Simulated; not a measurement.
All-electron atom: the bohrium ion Bh3+ in [Rn] 5f13.5 6d4 7p0.5 (fractional occupations, a model configuration). All-electron calculation, Dirac Kohn-Sham, PBE, spin-unpolarised, spherical densities, finite nucleus; open shells fill j = l - 1/2 first; Fermi nuclear charge, rms radius 5.97 fm (estimated from 0.836 A^(1/3) + 0.57 fm). Program: a radial shooting solver on a logarithmic mesh with Libxc functionals.

Normalised radial functions P(r) = r R(r) (large component), r in bohr:

| r | 5f5/2 |
|---|---|
| 0.0005491 | 0.0000 |
| 0.0007562 | 0.0000 |
| 0.001033 | 0.0000 |
| 0.001423 | 0.0000 |
| 0.001959 | 0.0000 |
| 0.002677 | 0.0000 |
| 0.003686 | 0.0000 |
| 0.005076 | 0.0001 |
| 0.006991 | 0.0002 |
| 0.00955 | 0.0004 |
| 0.01315 | 0.0013 |
| 0.01811 | 0.0037 |
| 0.02474 | 0.0103 |
| 0.03407 | 0.0276 |
| 0.04693 | 0.0694 |
| 0.06462 | 0.1584 |
| 0.08828 | 0.3119 |
| 0.1216 | 0.5229 |
| 0.1674 | 0.6772 |
| 0.2287 | 0.5719 |
| 0.315 | 0.0598 |
| 0.4338 | -0.6829 |
| 0.5974 | -1.1805 |
| 0.8161 | -1.1430 |
| 1.124 | -0.7521 |
| 1.548 | -0.3504 |
| 2.114 | -0.1162 |
| 2.912 | -0.0236 |
| 4.01 | -0.0025 |
| 5.522 | -0.0001 |
| 7.544 | 0.0000 |
| 10.39 | 0.0000 |

5f5/2: eigenvalue -70.285 eV, 1 radial node at r = 0.324 bohr, <r> = 0.814 bohr, 90 % of the charge inside 1.25 bohr.

The calculation behind this took 0.17 s of wall time on one thread (processor not recorded).
